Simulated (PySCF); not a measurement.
Zn(SeH)2 (H2Se2Zn), SMILES [SeH][Zn][SeH]. Heavy atoms are numbered as in [Zn:1]([SeH:2])[SeH:4]. Hydrogens are named by the atom that carries them.

Geometry optimised at B3LYP-D3(BJ)/def2-SVP. The structure was generated by enumeration; whether it is a known compound was not checked. One conformer was computed; it need not be the lowest.

Method: HF/def2-TZVPD run with PySCF.

ESP charges are fitted to the potential on shells at 1.4 to 2.0 van der Waals radii. Atomic charges (e), one atom of each kind:

```tsv
atom	meta-Löwdin	ESP fit	IAO
Zn1	1.20	0.65	1.28
Se2 (SeH)	-0.64	-0.42	-0.67
H on Se2	0.04	0.09	0.03
```
